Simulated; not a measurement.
Pm3+, configuration [Xe] 4f4.

Calculated with a radial shooting solver on a logarithmic mesh with Libxc functionals: scalar-relativistic Kohn-Sham, HCTH/407, spin-unpolarised, spherical densities, finite nucleus; Fermi nuclear charge, rms radius 4.962 fm.

Energy parts (hartree):
total: -10024.4977
kinetic: 10689.7198
electron-nucleus: -24306.2737
Hartree: 3825.9807
exchange-correlation: -233.9246

Orbitals (lengths in bohr, moments of r in powers of bohr; <r^-3> diverges for s and p1/2; r(90%) holds 90 % of the orbital's charge):
[
 {"orbital": "1s", "occ.": "2", "eigenvalue (hartree)": "-1655.065", "<r>": "0.02319", "r(90%)": "0.0419", "<r^-3>": "-"},
 {"orbital": "2s", "occ.": "2", "eigenvalue (hartree)": "-270.3810", "<r>": "0.09898", "r(90%)": "0.153", "<r^-3>": "-"},
 {"orbital": "2p", "occ.": "6", "eigenvalue (hartree)": "-241.7249", "<r>": "0.08709", "r(90%)": "0.142", "<r^-3>": "9577"},
 {"orbital": "3s", "occ.": "2", "eigenvalue (hartree)": "-59.94865", "<r>": "0.2605", "r(90%)": "0.382", "<r^-3>": "-"},
 {"orbital": "3p", "occ.": "6", "eigenvalue (hartree)": "-50.94131", "<r>": "0.2586", "r(90%)": "0.387", "<r^-3>": "1968"},
 {"orbital": "3d", "occ.": "10", "eigenvalue (hartree)": "-38.58666", "<r>": "0.2359", "r(90%)": "0.368", "<r^-3>": "268.5"},
 {"orbital": "4s", "occ.": "2", "eigenvalue (hartree)": "-12.86444", "<r>": "0.5915", "r(90%)": "0.849", "<r^-3>": "-"},
 {"orbital": "4p", "occ.": "6", "eigenvalue (hartree)": "-9.89809", "<r>": "0.6255", "r(90%)": "0.909", "<r^-3>": "433.8"},
 {"orbital": "4d", "occ.": "10", "eigenvalue (hartree)": "-5.70038", "<r>": "0.6830", "r(90%)": "1.03", "<r^-3>": "49.20"},
 {"orbital": "4f", "occ.": "4", "eigenvalue (hartree)": "-1.19984", "<r>": "0.9252", "r(90%)": "1.57", "<r^-3>": "6.287"},
 {"orbital": "5s", "occ.": "2", "eigenvalue (hartree)": "-2.56382", "<r>": "1.401", "r(90%)": "2.01", "<r^-3>": "-"},
 {"orbital": "5p", "occ.": "6", "eigenvalue (hartree)": "-1.81707", "<r>": "1.605", "r(90%)": "2.32", "<r^-3>": "64.56"},
 {"orbital": "5d", "occ.": "0", "eigenvalue (hartree)": "-0.90041", "<r>": "2.225", "r(90%)": "3.33", "<r^-3>": "4.334"},
 {"orbital": "6s", "occ.": "0", "eigenvalue (hartree)": "-0.80054", "<r>": "3.203", "r(90%)": "4.49", "<r^-3>": "-"},
 {"orbital": "6p", "occ.": "0", "eigenvalue (hartree)": "-0.61481", "<r>": "3.701", "r(90%)": "5.23", "<r^-3>": "12.77"}
]

The highest occupied level is 4f at -32.649 eV. For comparison, the ionisation energy in NIST's Atomic Spectra Database is 41.2 eV (semi-empirical). In exact Kohn-Sham theory the highest level is minus the ionisation energy, but local and semilocal functionals leave it too shallow, through self-interaction and a potential that decays too fast; potentials with the right tail come closer. The density falls to 0.001 e/bohr^3 at r = 3.34 bohr. The electron density at the nucleus is 5.132e+05 e/bohr^3 (large components only). Summed over all electrons, <r^2> = 36.44 bohr^2, which gives a Langevin (diamagnetic) susceptibility term of -28.9 x 10^-6 cm^3/mol.

Beside tabulated values, note that spin-unpolarised runs miss the spin-polarisation part of the exchange energy of open shells.

The calculation behind this took 0.18 s of wall time on one thread (processor not recorded).
